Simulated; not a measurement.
A set of 12 reactions (group exchange), with CCSD(T)/CBS values in kJ/mol:

```
                                                                     reaction      ΔE
`[NH2][Ta]([F])(=[S])[Cl]` + `CC(C)C` → `[CH3][Ta]([F])(=[S])[Cl]` + `CC(C)N`   134.0
                               `BC(F)CC` + `[AlH3]` → `CC[CH](F)[AlH2]` + BH₃    25.5
            `C[SiH2][SiH](C)F` + `F/C=C/Cl` → `C[SiH](F)[SiH2]Cl` + `C/C=C\F`  -136.9
                          `NCS[SiH3]` + `CN[SiH3]` → `CN[SiH2]CN` + `[SiH3]S`   -40.9
                      `O=C(O)c1ccco1` + `CC(C)C` → `CC(C)CC(=O)O` + `c1ccoc1`     5.0
                        `CC(Cl)B(F)F` + `CC[Se]C` → `C[Se]B(F)F` + `CCC(C)Cl`   -72.0
                                 `ClC[SiH2][TeH]` + BH₃ → `B[SiH2]CCl` + H₂Te    84.7
           `CC[O][SnH3]` + `C=[CH][AlH2]` → `[AlH2]/[CH]=[CH]/[SnH3]` + `CCO`    37.8
                             `N[Si](N)(F)Cl` + `C=C` → `C=C[Si](N)(N)F` + HCl   102.7
               `O=C[Te][SiH3]` + `OB[SiH3]` → `O=CB(O)[SiH3]` + `[SiH3][TeH]`    -9.1
                              `[CH3][Sn][F]` + `CC` → `C[CH2][Sn][CH3]` + H–F   139.6
                                `CC/C=C\Br` + `CC(C)C` → `CCCC(C)C` + `C=CBr`    16.4
```

Program: an electronic-structure code. Geometries: PBE0-D4/def2-TZVP. ΔE: electronic, gas phase. CCSD(T)/CBS is the MP2 limit (def2-TZVPP, def2-QZVPP) plus CCSD(T) − MP2 in def2-TZVPP, frozen cores. This one scheme is used for every species. Double bonds are as drawn, so ΔE can hold a change between cis and trans. Functionals use def2-TZVPP. B3LYP here is the variant with VWN-RPA as its local correlation; programs differ in this. Elements past krypton have def2 core potentials. For Br, Se, Sn, Ta, Te outer-core shells are correlated without core-valence functions, which leaves a few kJ/mol of doubt a bond. Scalar relativity is left out up to krypton. One conformer a species, not always the lowest. Close contacts that the SMILES don't draw, and that count in the energies: Cl···B 2.22 Å in `B[SiH2]CCl`.

Task: Give the mean, mean absolute and largest difference (level minus CCSD(T)/CBS, kJ/mol) for: PBE-D4, r2SCAN-D4, B3LYP-D4, ωB97X-V, ωB97M-V, r2SCAN, PBE0, B3LYP, MP2/def2-TZVPP, SCS-MP2/def2-TZVPP, CCSD/def2-TZVPP, MP2/def2-QZVPP, SCS-MP2/def2-QZVPP, CCSD/CBS(def2). (Estimate.)

Result: the program gave:
```tsv
level	mean	mean absolute	largest
PBE-D4	2.2	8.3	-25.2
r2SCAN-D4	3.8	6.4	16.7
B3LYP-D4	3.8	4.3	14.5
ωB97X-V	1.1	3.6	16.3
ωB97M-V	-0.1	3.5	10.4
r2SCAN	4.2	6.8	19.0
PBE0	1.7	6.0	-16.5
B3LYP	5.8	6.5	27.9
MP2/def2-TZVPP	0.3	3.1	-9.5
SCS-MP2/def2-TZVPP	1.5	1.8	6.5
CCSD/def2-TZVPP	-1.5	2.4	-9.3
MP2/def2-QZVPP	1.3	3.5	8.5
SCS-MP2/def2-QZVPP	2.5	3.1	10.9
CCSD/CBS(def2)	0.1	2.2	-5.7
```

The largest T1 diagnostic in the set is 0.020, for `[NH2][Ta]([F])(=[S])[Cl]` (customary mark 0.02).

CCSD(T)/CBS is a level of theory with its own doubt, and the functionals carry their triple-zeta basis error, so these figures describe this set and don't rank the functionals.

Wall-clock times of runs on species here (2 to 20 atoms): PBE-D4/def2-TZVPP single point (45 runs), 0.2 to 8.5 s each on 2 to 4 threads, plus one NVIDIA H100 GPU for 4 of the runs; B3LYP-D4/def2-TZVPP single point (45 runs), 0.25 to 11 s each on 2 to 4 threads, plus one NVIDIA H100 GPU for 4 of the runs; CCSD(T)/def2-QZVPP single point (7 runs), 0.75 s to 4.8 min each on 2 threads, plus one NVIDIA H100 GPU for one of the runs; wB97M-V/def2-TZVPP single point (45 runs), 0.55 to 19 s each on 2 to 4 threads, plus one NVIDIA H100 GPU for 4 of the runs; PBE0-D4/def2-TZVP relaxation (45 runs), 0.65 to 62 s each on 2 to 4 threads, plus one NVIDIA H100 GPU for 4 of the runs; PBE0-D4/def2-TZVP vibrational analysis (35 runs), 1.2 s to 4.6 min each on 2 to 4 threads, plus one NVIDIA H100 GPU for one of the runs. They ran on various AMD EPYC, Arm Neoverse and Intel Xeon processors (where recorded). Some hosts and some GPUs were shared, and the program was a development build.
